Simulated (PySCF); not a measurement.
PySCF input for Ga(OH)3(NH3) (GaH6NO3), SMILES N.[OH][Ga]([OH])[OH] (of its parts, which are bonded in the computed structure), neutral, multiplicity 1, PBE0/pcSseg-1. Coordinates come from a r2SCAN-D4/def2-SVP optimisation. Other conformers were not sampled.

```python
import numpy as np
from pyscf import gto, scf, dft
from pyscf.prop.nmr import rks as nmr

mol = gto.M(
    atom='''
    Ga    0.00000000   -0.00000002    0.19138080
    O     1.32452692    1.20526784    0.45373325
    H     2.01862637    0.85674992    1.02624034
    O     0.38152916   -1.74970793    0.45373303
    H    -0.26734587   -2.17655678    1.02624015
    O    -1.70605604    0.54443997    0.45373329
    H    -1.75128041    1.31980660    1.02624048
    N    -0.00000005    0.00000015   -1.88622194
    H    -0.91481665    0.29407632   -2.23252288
    H     0.20273084   -0.93929229   -2.23252301
    H     0.71208563    0.64521653   -2.23252289
    ''',
    basis='pcSseg-1',
    charge=0,
    spin=0,
    max_memory=1600,
    verbose=3,
)
mf = dft.RKS(mol, xc='pbe0')
mf.grids.level = 3
mf.conv_tol = 1e-10
mf.max_cycle = 100
mf.kernel()
n = nmr.NMR(mf)
n.verbose = 2
n.max_cycle_cphf = 60
sigma = n.kernel()
print('atom   isotropic/ppm   span/ppm')
for i, s in enumerate(sigma):
    w = np.linalg.eigvalsh((s + s.T) / 2)
    print(f'{mol.atom_symbol(i):2s}{i + 1:3d} {w.mean():14.3f} {w[2] - w[0]:11.3f}')
```

It prints:

```
converged SCF energy = -2208.2281536618
atom   isotropic/ppm   span/ppm
Ga  1       1505.963     308.054
O   2        319.107      38.179
H   3         31.068      23.777
O   4        319.108      38.179
H   5         31.068      23.777
O   6        319.107      38.180
H   7         31.068      23.777
N   8        228.562       7.336
H   9         29.230      16.634
H  10         29.230      16.634
H  11         29.230      16.634
```

The run converged.

Cost: around 40 core-seconds (rough).
